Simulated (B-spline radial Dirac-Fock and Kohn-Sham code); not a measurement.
# Electron momentum distribution of Lr²⁴⁺: Compton profiles

System: Lr²⁴⁺ in the configuration [Xe] 4f14 5d10 5f1.

Method: the impulse approximation on Dirac-Fock orbitals of the configuration average with a finite nucleus. Computed with a radial B-spline solver. pz is in atomic units of momentum; subshell profiles are per electron, for a selection of subshells; open shells are spread over both j values by their weights.

| pz | J total | J 2p1/2 | J 5s1/2 | J 5f7/2 |
| --- | --- | --- | --- | --- |
| 0 | 4.460 | 0.0105 | 0.178 | 0.0917 |
| 0.35 | 4.451 | 0.0105 | 0.174 | 0.0917 |
| 0.47 | 4.443 | 0.0105 | 0.171 | 0.0917 |
| 0.65 | 4.427 | 0.0105 | 0.164 | 0.0917 |
| 0.88 | 4.399 | 0.0105 | 0.154 | 0.0917 |
| 1.2 | 4.344 | 0.0105 | 0.137 | 0.0917 |
| 1.6 | 4.244 | 0.0105 | 0.112 | 0.0916 |
| 2.2 | 4.024 | 0.0105 | 0.0756 | 0.0906 |
| 3.1 | 3.543 | 0.0105 | 0.0380 | 0.0839 |
| 4.2 | 2.865 | 0.0105 | 0.0230 | 0.0631 |
| 5.7 | 2.170 | 0.0105 | 0.0216 | 0.0291 |
| 7.8 | 1.647 | 0.0105 | 0.0118 | 0.00660 |
| 11 | 1.078 | 0.0104 | 0.00323 | 0.00320 |
| 15 | 0.6353 | 0.0102 | 0.00267 | 0.00244 |
| 20 | 0.3699 | 0.00964 | 0.000830 | 0.000988 |
| 27 | 0.1967 | 0.00843 | 0.000295 | 0.000217 |
| 37 | 0.09318 | 0.00626 | 0.000209 | 2.60e-05 |

J(0) = 4.460. The 5d5/2 subshell gives the largest part, 14 %.

Mean momentum ⟨p⟩ by subshell (a.u.): 1s1/2 142, 2s1/2 50.0, 2p1/2 64.2, 2p3/2 47.3, 3s1/2 24.1, 3p1/2 28.6, 3p3/2 23.6, 3d3/2 28.3, 3d5/2 27.0, 4s1/2 13.0, 4p1/2 14.7, 4p3/2 12.7, 4d3/2 14.4, 4d5/2 13.8, 4f5/2 15.3, 4f7/2 15.1, 5s1/2 7.07, 5p1/2 7.69, 5p3/2 6.86, 5d3/2 7.34, 5d5/2 7.11, 5f5/2 7.25, 5f7/2 7.16.
